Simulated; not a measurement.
`O=C[SiH2]Br` + `C=N` → `C=N[SiH2]Br` + `C=O`  (ligand exchange at the Si–C bond)

Program: an electronic-structure code. Geometries: PBE0-D4/def2-TZVP. ΔE: electronic, gas phase. CBS: MP2 limit from def2 TZ/QZ plus the TZ coupled-cluster correction, frozen cores. This one scheme is used for every species. DFT in def2-TZVPP. B3LYP here is the variant with VWN-RPA as its local correlation; programs differ in this. For Br outer-core shells are correlated without core-valence functions, which leaves a few kJ/mol of doubt a bond. Scalar relativity is left out up to krypton. One conformer a species, not always the lowest.

`O=C[SiH2]Br`:

Cartesian coordinates in Å:
```
O 0.652 1.457 -1.358
C 0.485 0.312 -1.031
Si -0.321 -0.055 0.680
Br -0.442 -2.250 0.973
H 0.790 -0.522 -1.704
H -1.685 0.519 0.698
H 0.523 0.538 1.742
```

`C=N`:

Cartesian coordinates in Å:
```
C 0.360 0.124 -0.085
N -0.512 -0.777 0.047
H 0.191 1.192 0.095
H 1.366 -0.159 -0.402
H -1.404 -0.380 0.346
```

`C=N[SiH2]Br`:

Cartesian coordinates in Å:
```
C 0.260 -1.046 -1.107
N 0.557 -0.686 0.062
Si -0.246 0.620 0.874
Br 1.234 2.231 1.211
H -0.521 -0.574 -1.723
H 0.793 -1.881 -1.577
H -1.360 1.194 0.071
H -0.717 0.141 2.190
```

`C=O`:

Z-matrix (Å, degrees):
```
C
O 1 1.195
H 1 1.109 2 122.0
H 1 1.109 2 122.0 3 -180.0
```

```json
{"level": "revPBE-D4", "ΔE (kJ/mol)": "-49.2"}
{"level": "B97M-V", "ΔE (kJ/mol)": "-60.0"}
{"level": "ωB97M-V", "ΔE (kJ/mol)": "-57.5"}
{"level": "PBE", "ΔE (kJ/mol)": "-46.2"}
{"level": "B3LYP", "ΔE (kJ/mol)": "-55.3"}
{"level": "HF/def2-TZVPP", "ΔE (kJ/mol)": "-69.6"}
{"level": "CCSD/def2-TZVPP", "ΔE (kJ/mol)": "-59.1"}
{"level": "MP2/def2-QZVPP", "ΔE (kJ/mol)": "-65.3"}
```

What does CCSD(T)/CBS give? (Estimate.)

The program gave: -57.8 kJ/mol. The listed levels differ from it by 8.6, -2.2, 0.3, 11.6, 2.5, -11.8, -1.3, -7.5 kJ/mol.

Largest T1 diagnostic among the species: 0.015.

In def2-TZVPP, CCSD(T) changes the Hartree–Fock value by +11.9 kJ/mol (the triples alone add +1.3 kJ/mol) and MP2 changes it by +4.6 kJ/mol. From PBE to PBE0 (25 % exact exchange), in def2-TZVPP and without D4, ΔE moves by −6.4 kJ/mol.

CCSD(T)/CBS has its own doubt, a few kJ/mol and more with outer-core shells, so smaller differences from it don't rank the levels.

Wall-clock times of runs on species here (4 to 8 atoms): revPBE-D4/def2-TZVPP single point (4 runs), 0.35 to 1.9 s each; PBE-D4/def2-TZVPP single point (4 runs), 0.4 to 2.4 s each; wB97M-V/def2-TZVPP single point (4 runs), 1.2 to 12 s each; PBE0-D4/def2-TZVP relaxation (4 runs), 4.1 to 24 s each; MP2/def2-QZVPP single point (2 runs), 11 to 18 s each; PBE0-D4/def2-TZVP vibrational analysis (4 runs), 4 s to 1.7 min each. They ran on 2 to 4 threads of Arm Neoverse V2 (where recorded). Some hosts were shared, and the program was a development build.
